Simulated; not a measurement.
Values are calculated unless marked as measured or tabulated.
Species: Cm. Configuration: [Rn] 5f5.5 6d1 7s2 7p1.5 (fractional occupations, a model configuration). Level of theory: scalar-relativistic Kohn-Sham, SCAN, spin-unpolarised, spherical densities, finite nucleus; meta-GGA in the generalised Kohn-Sham scheme; Fermi nuclear charge, rms radius 5.8153 fm (a radial shooting solver on a logarithmic mesh with Libxc functionals).

Radial electron density D(r) = 4 pi r^2 rho(r):

```
   r/bohr * D(r) (the largest magnitude, 190, reaches the edge; | marks zero)
 0.002706 |                       *
 0.003176 |                          *
 0.003757 |                              *
 0.004409 |                                 *
 0.005173 |                                    *
  0.00612 |                                      *
 0.007182 |                                        *
 0.008496 |                                        *
  0.00997 |                                       *
  0.01179 |                                     *
  0.01384 |                                   *
  0.01637 |                                   *
  0.01921 |                                    *
  0.02273 |                                       *
  0.02667 |                                             *
  0.03155 |                                                   *
  0.03702 |                                                      *
  0.04345 |                                                      *
  0.05139 |                                                  *
  0.06031 |                                             *
  0.07135 |                                           *
  0.08372 |                                              *
  0.09904 |                                                   *
   0.1162 |                                                     *
   0.1375 |                                               *
   0.1613 |                                      *
   0.1909 |                                 *
    0.224 |                                   *
   0.2628 |                                      *
   0.3109 |                                    *
   0.3649 |                           *
   0.4316 |                  *
   0.5065 |             *
   0.5992 |            *
   0.7031 |           *
   0.8318 |        *
   0.9761 |      *
    1.155 |    *
    1.355 |   *
    1.603 |  *
    1.881 | *
    2.207 |*
    2.611 |*
    3.064 *
    3.625 *
    4.254 *
    5.032 *
    5.905 *
    6.985 *
    8.197 *
    9.697 *
    11.38 *
    13.46 *
     15.8 *
```

D(r) has 4 maxima, at r = 0.00784, 0.0398, 0.112, 0.274 bohr, and minima at 0.0161, 0.0702, 0.195 bohr, inside which lie 1.82, 10.78, 30.14 electrons.

The run behind this took 0.22 s of wall time on one thread (processor not recorded).
